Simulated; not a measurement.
One composition, many first guesses: H9NSi3, drawn as N[SiH2][SiH2][SiH3]. Multiplicity 1 throughout.

Start A:

```xyz
13

N      3.4281    -0.0934    -0.0108
Si     1.2803     0.0266    -0.1007
Si    -0.7345    -0.0031    -0.0012
Si    -2.8640     0.0241     0.0602
H      4.0053    -0.9292    -0.0130
H      3.9424     0.8824     0.0296
H      1.2763    -1.4423    -0.0083
H      1.1918     1.5268    -0.0141
H     -0.6819    -1.5408    -0.0777
H     -0.8022     1.5337     0.0711
H     -2.8455     1.5118    -0.0049
H     -2.8970    -1.3892     0.0252
H     -4.2990    -0.1074     0.0446
```
Charge 0, spin multiplicity 1.

The numbers are results of PBE/def2-TZVP, restricted as run, not measurements.

```tsv
	start	first stationary point	final structure	point group; torsions N1-Si2-Si3-Si4, H5-N1-Si2-Si3, Si2-Si3-Si4-H11 (°)	ΔE (kcal/mol)
A	flat 2D drawing with 0.05 A of noise	minimum	same bonds	C1; 59, 56, 57	0.1
B	torsions set: N1-Si2-Si3-Si4 = -60 deg, H5-N1-Si2-Si3 = 120 deg, Si2-Si3-Si4-H11 = 60 deg	minimum	same bonds	C1; -55, 53, 55	0.1
C	force-field geometry of the drawing	minimum	same bonds	C1; 178, 168, -179	0.2
D	torsions set: N1-Si2-Si3-Si4 = 120 deg, H5-N1-Si2-Si3 = 60 deg, Si2-Si3-Si4-H11 = 60 deg	minimum	same bonds	C1; 59, 56, 56	0.1
E	torsions set: N1-Si2-Si3-Si4 = -120 deg, H5-N1-Si2-Si3 = 60 deg, Si2-Si3-Si4-H11 = -120 deg	minimum	same bonds	C1; -178, 54, -60	0.2
F	torsions set: N1-Si2-Si3-Si4 = -60 deg, H5-N1-Si2-Si3 = 120 deg, Si2-Si3-Si4-H11 = -60 deg	minimum	same bonds	C1; -55, 53, -64	0.1
G	torsions set: N1-Si2-Si3-Si4 = 60 deg, H5-N1-Si2-Si3 = -60 deg, Si2-Si3-Si4-H11 = 0 deg	minimum	same bonds	C1; 60, -66, -56	0.0
```

ΔE is the electronic energy of the final structure above the lowest one found. Bonds are judged by distance (1.2 times the sum of covalent radii, 1.32 for bridging hydrogen, 1.5 where pieces are held stiffly; atoms across a flat four-ring of two O, N, S or halogen bridges, and doubly bridged s-block atoms, are not joined). These are local relaxations, not a global search.
